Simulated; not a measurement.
C2H6N, charge -1, singlet, at a GFN2-xTB geometry (a state made from the parent by changing its charge) (a gas-phase anion, which may not be bound at this level); MP2/def2-SVPD run with an electronic-structure code.

The program was given this input:
Input:
```yaml
crystal:
  periodic: [false, false, false]
  atoms:
    - {symbol: C, position_ang: [1.15126027, -0.02803596, 0.09348574]}
    - {symbol: N, position_ang: [-0.03481890, 0.23113525, -0.59367634]}
    - {symbol: C, position_ang: [-1.13380050, -0.08786566, 0.20421031]}
    - {symbol: H, position_ang: [1.29868286, -1.11798318, 0.42434344]}
    - {symbol: H, position_ang: [1.28649461, 0.55232835, 1.07535851]}
    - {symbol: H, position_ang: [2.01823511, 0.22309803, -0.53461814]}
    - {symbol: H, position_ang: [-1.19146085, -1.18318258, 0.54500548]}
    - {symbol: H, position_ang: [-2.06932891, 0.11607341, -0.33655174]}
    - {symbol: H, position_ang: [-1.20364910, 0.48712896, 1.19602055]}
basis:
  gaussian:
    orbitals: def2-SVPD
total_charge: -1
magnetization: {spin_polarized: false}
correlation: {method: mp2}
```

**Question.** Predict the main parts of the log of this run.

**Answer.** 
```
Functional definition: HF
1074 factors; integrals over basis functions are off by at most 9.2e-4 eV
mean field evaluation 1: about -3630.8044 eV, gradient 2.2e1 eV
mean field evaluation 2: about -3630.8073 eV, gradient 2.2e1 eV
mean field evaluation 4: about -3632.2900 eV, gradient 3.7e0 eV
mean field evaluation 8: about -3632.3289 eV, gradient 5.8e-4 eV
mean field -3632.32893395 eV, -133.4856262416 hartree, gradient 1.9e-6 eV, S^2 0.000000; 0 other end points of the search recorded, 0 dependent functions left out
3 core orbitals not correlated
reference -3632.32893395 eV, -133.4856262416 hartree; 10, 10 occupied and 95, 95 virtual orbitals, 1074 factors
second order -13.84362170 eV of doubles, -0.00000000 eV of singles
Total energy: -3646.17255564 eV, -133.9943699554 hartree
```
